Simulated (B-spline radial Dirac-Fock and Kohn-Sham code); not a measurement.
# Form factor and incoherent scattering function of Cm³⁵⁺

System: Cm³⁵⁺, configuration [Kr] 4d10 4f14 5s1.

Model: configuration-average Dirac-Fock orbitals. Program: an atomic code on a B-spline grid. f₀ is the Fourier transform of the spherical electron density, S the Waller-Hartree incoherent function, and s = sin θ/λ. The electron scattering factor follows from the Mott-Bethe formula f_e = 0.023934 Å⁻¹·(Z − f₀)/s².

```
s (Å⁻¹)      f₀       S  f_e (Å)
      0  61.000   0.000        –
    0.1  60.673   0.256   84.551
   0.11  60.605   0.309   70.012
   0.14  60.362   0.497   43.519
   0.16  60.169   0.646   33.500
   0.19  59.833   0.903   23.979
   0.23  59.301   1.305   16.604
   0.27  58.678   1.769   12.253
   0.33  57.583   2.567    8.443
   0.39  56.310   3.468    6.246
   0.46  54.629   4.620    4.679
   0.55  52.213   6.211    3.464
   0.66  48.976   8.249    2.584
   0.78  45.246  10.511    1.997
   0.93  40.539  13.307    1.535
   1.11  35.170  16.526    1.182
   1.33  29.429  20.164    0.901
   1.58  24.265  23.864    0.688
   1.88  19.892  27.800    0.515
   2.24  16.608  32.012    0.379
   2.67  14.241  36.410    0.274
   3.19  12.192  40.710    0.197
    3.8  10.065  44.432    0.142
```

f₀ starts at the number of electrons, 61, and has fallen to half at s ≈ 1.29 Å⁻¹. The sum of ⟨r²⟩ over the electrons is 4.454 bohr². For an ion f_e diverges as s goes to zero, because of the net charge.

Values without a named source are computed, but for edge energies of neutral atoms, which are taken from tables.
